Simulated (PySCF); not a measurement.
The aim was a calculation of CH$_{6}$MgOSi (SMILES [CH3][Mg][O][SiH3]), singlet, at a GFN2-xTB geometry (such geometries of metal compounds can be far from the true shape) with BHANDHLYP/6-31G* (PySCF).

Input for PySCF:
```python
from pyscf import gto, scf, dft

mol = gto.Mole()
mol.atom = '''
    Mg   -0.34070015    0.10170999    1.30983626
    C    -1.82295132    1.50203206    1.71507861
    H    -2.50855082    1.15597099    2.48058177
    H    -2.35754365    1.65362157    0.78154807
    H    -1.36841425    2.43702297    2.02776848
    O     0.37362159   -0.31996842   -0.25504715
    Si    1.03905926   -0.73722157   -1.64782926
    H     0.03058579   -1.41998839   -2.48027717
    H     2.16670806   -1.65102250   -1.37299012
    H     1.52752203    0.47253235   -2.33515085
'''
mol.basis = '6-31g*'
mol.verbose = 3
mol.build()

mf = dft.RKS(mol)
mf.xc = '50*HF + 0.5*B88, LYP'
mf.kernel()
```

The log (banner, timings and long lists left out):

```
converged SCF energy = -3577.596356854
```

Task: Diagnose this run.

Result: Exact exchange was typed in per cent. The run ends without an error, but with the wrong result: -3577.59636 Eh against -606.46449 Eh for the correct input (-2971.13 Eh). Signs: functional in use 50*HF + 0.5*B88, LYP in place of bhandhlyp. Mend: '0.5*HF + 0.5*B88, LYP'.
```diff
 mf = dft.RKS(mol)
-mf.xc = '50*HF + 0.5*B88, LYP'
+mf.xc = 'bhandhlyp'
 mf.kernel()
```
